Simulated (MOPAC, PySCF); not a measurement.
Stepwise substitution at one centre (Si Br-C2H5). Isolated molecules, 0 K electronic values unless said otherwise. One relaxed conformer stands for each flexible species; it need not be the lowest. Strings in code marks are SMILES.

Quantity: redistribution energy (mixed species minus the weighted end members), in kcal/mol. Semi-empirical values (MOPAC) are differences of heats of formation.

Level 1: B3LYP-D3(BJ)/def2-TZVP // B3LYP-D3(BJ)/def2-SVP (PySCF)
Level 2: B3LYP/LANL2DZ // B3LYP-D3(BJ)/def2-SVP (PySCF)
Level 3: HF/3-21G // B3LYP-D3(BJ)/def2-SVP (PySCF)
Level 4: PM7 // B3LYP-D3(BJ)/def2-SVP (MOPAC)

| species | level 1 | level 2 | level 3 | level 4 |
|---|---|---|---|---|
| 1 of 4 Br replaced by C2H5: `Br[Si](CC)(Br)Br` (C–C–Si–Br torsion 60°) | -7.02 | -12.7 | -10.1 | -1.84 |
| 2 of 4 Br replaced by C2H5: `CC[Si](Br)(Br)CC` (C–C–Si–Br torsion 64°, Br–Si–C–C torsion -178°) | -9.38 | -16.9 | -15.4 | -2.81 |
| 3 of 4 Br replaced by C2H5: `CC[Si](Br)(CC)CC` | -7.33 | -12.9 | -12.6 | -2.46 |
